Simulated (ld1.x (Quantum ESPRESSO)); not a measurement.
## Building the TM potential for americium (LDA (PZ), scalar-relativistic).

```
Element                 : americium
Generator               : ld1.x (Quantum ESPRESSO) 7.5
Type                    : norm-conserving Troullier–Martins (Kleinman–Bylander form)
Functional              : LDA (PZ)
Relativity              : scalar-relativistic
Frozen core             : [Xe] 4f14
Valence charge          : 27
Reference configuration : 5d10 5f7 6s2 6p6 6d0 7s2 7p0
Partial waves           : 6s (bound): rc 1.80 bohr; 6p (bound): rc 1.65 bohr; 5d (bound): rc 1.35 bohr; 5f (bound): rc 1.40 bohr
Local potential         : all-electron potential smoothed inside 1.40 bohr (lloc = -1)
Core correction         : a·sin(br)/r model core inside 1.35 bohr
```

Occupied shells without a wave of their own: 7s. They enter only through the test configuration that unscreens the potential, and ld1.x also counts them in the model core charge.

Problem. Does this generation succeed?

Solution. No. ld1.x (Quantum ESPRESSO) 7.5 stopped with "run_pseudo: Errors in PS-KS equation": the pseudo-atom solver did not find the valence states with the expected number of nodes, which is the usual sign of a ghost state. Before that it printed "Warning: n=2, l=0 expected 1 nodes, found 2".

The calculation behind this lasted 1.3 s of wall time on one thread (processor not recorded).
